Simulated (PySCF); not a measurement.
Species: C₇H₆S.
SMILES: `CC#Cc1cccs1`

The closed-shell ground state was solved at several levels (PySCF, density fitting, gas phase, non-relativistic). Geometry: PBE0-D3(BJ)/def2-SVP; no solvent, vibrations or thermal averaging.

| level | basis functions | total energy (Eh) | HOMO (eV) | LUMO (eV) | gap (eV) | dipole (D) |
| --- | --- | --- | --- | --- | --- | --- |
| B3LYP/pcSseg-1 | 173 | -668.4537 | -6.06 | -1.15 | 4.91 | 0.61 |
| wB97X-D/def2-SVPD | 215 | -668.0672 | -8.00 | 0.63 | 8.63 | 0.69 |

Task: What might PBE0/pcSseg-1 (173 basis functions) give for the same quantities?

Result: Total energy -667.9612 Eh, HOMO -6.30 eV, LUMO -1.00 eV, gap 5.30 eV, dipole 0.67 D.

Task: Over all these levels, which gives the widest orbital gap and which the narrowest?

Result: wB97X-D/def2-SVPD (range-separated hybrid) has the widest, 8.63 eV, and B3LYP/pcSseg-1 (global hybrid, 20 % exact exchange) the narrowest, 4.91 eV. Functional and basis both differ between the two, so the spread mixes both effects.

Task: How far do the dipole and the HOMO energy spread over the levels?

Result: The dipole runs from 0.61 to 0.69 D (mean 0.66 D) and the HOMO from -8.00 to -6.06 eV.

wB97X-D is run here without its empirical dispersion term; that term would change no orbital, density or response property at a fixed geometry.

Wall time of the runs with 14 atoms in the input: B3LYP/pcSseg-1 NMR shielding, 27 s; PBE0/pcSseg-1 NMR shielding, 29 s; TDDFT wB97X-D/def2-SVPD, 1.8 min. They ran on one thread (processor not recorded). The times give a sense of scale, and aren't a controlled comparison.
